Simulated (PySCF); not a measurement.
**Radial density of Sg⁹³⁺ (seaborgium, charge +93)**

M06-L, [Ne] 3s2 3p1, 2P determinant. All numbers are calculated (PySCF 2.14, the spin-free X2C one-electron Hamiltonian (Gaussian nucleus), in an uncontracted even-tempered set (16 s from 38 bohr⁻², ratio 2.5; 13 p from 49 bohr⁻², ratio 2.5; 4 d from 180 bohr⁻², ratio 2.7; 4 f from 280 bohr⁻², ratio 2.7)).

```tsv
r (bohr)	4πr²ρ (e/bohr)	4πr²(ρα − ρβ)
0.0138	123.4	2.7193
0.0232	158.6	4.4918
0.0390	175.1	1.7438
0.0657	70.84	1.9289
0.110	37.17	10.6059
0.186	5.376	2.1382
0.313	0.03784	0.0172
```

Densities and radii are taken from the X2C orbitals without a picture-change correction, which distorts them close to the nucleus.

Spin-orbit coupling, absent here, splits the open shell strongly.
